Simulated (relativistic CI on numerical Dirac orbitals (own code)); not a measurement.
Method of calculation: Dirac-Coulomb-Breit CI, KLI orbitals optimised for each configuration, model QED (radiative potential, 1s self-energy scaled to tabulated hydrogen-like ionisation energies), unscaled Slater integrals (own radial code, finite nucleus).

The strongest absorption lines from the ground level of an ion, among the configurations computed and to levels below about 733 eV (vacuum wavelength in Å, gf): 19.226 (0.043), 19.371 (0.047), 19.711 (0.68), 19.809 (0.45), 19.900 (0.16), 20.075 (0.094), 57.530 (2), 143.97 (0.38).

Task: Which ion is it?
A. Bk³⁶⁺
B. Fm³⁹⁺
C. Fm⁴¹⁺
D. Lr⁴²⁺

Result: B. Fm³⁹⁺ has 61 electrons and the ground level 4d¹⁰4f¹⁴5s ²S1/2; the strongest line goes to 4d¹⁰4f¹⁴5p ²P°3/2. The pattern of lines fixes the number of electrons, and along that sequence the line energies rise steadily with the charge (about as its square where n changes within one kind of shell, about linearly where n is kept but much faster in heavy ions where fine structure, which grows about as Z⁴, sets the gap, and irregularly where shells cross), which fixes Z. Configurations outside the model, such as inner-shell arrays, can give stronger lines. At this charge energies of transitions that change n are usually good to better than 1 %, and those within a shell (Δn = 0) to a few per cent.

LS names give the leading component of a level, which can be under half, so a name can repeat, a term be missing and a line seem to break the LS rules.

Cost: the calculation behind this took 2.1 s of wall time on one thread (processor not recorded).
